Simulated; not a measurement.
Reaction (redistribution): `[CH3][Sb]([CH3])[OH]` + `[NH2][Mo](=[O])(=[O])[F]` → `[CH3][Sb]([NH2])[OH]` + `[CH3][Mo](=[O])(=[O])[F]`

Program: an electronic-structure code. Geometries: PBE0-D4/def2-TZVP. ΔE: electronic, gas phase. CCSD(T)/CBS is the MP2 limit (def2-TZVPP, def2-QZVPP) plus CCSD(T) − MP2 in def2-TZVPP, frozen cores. Functionals use def2-TZVPP. def2 core potentials past Kr. For Mo, Sb outer-core shells are correlated without core-valence functions, which leaves a few kJ/mol of doubt a bond. Each species was taken in one conformer, which may not be the lowest.

```csv
level,ΔE (kJ/mol)
PBE0,60.8
SCS-MP2/def2-QZVPP,58.0
HF/CBS(def2),52.2
MP2/CBS(def2),59.8
```

Task: What does CCSD(T)/CBS give? (Best estimate.)

Result: the program gave: +55.7 kJ/mol. The listed levels differ from it by 5.1, 2.3, -3.5, 4.1 kJ/mol.

Largest T1 diagnostic among the species: 0.025, so the coupled-cluster value is less sure than usual.

In def2-TZVPP, CCSD(T) changes the Hartree–Fock value by +4.6 kJ/mol (the triples alone add +2.5 kJ/mol) and MP2 changes it by +8.8 kJ/mol.

CCSD(T)/CBS has its own doubt, a few kJ/mol and more with outer-core shells, so smaller differences from it don't rank the levels.

Wall-clock times of runs on species here (7 to 11 atoms): PBE0-D4/def2-TZVPP single point (4 runs), 2.1 to 2.7 s each; CCSD(T)/def2-TZVPP single point (4 runs), 1.7 to 3.4 min each. They ran on 4 threads of Arm Neoverse V1 or Arm Neoverse V2 (where recorded). Some hosts were shared with other jobs. The program was a development build.
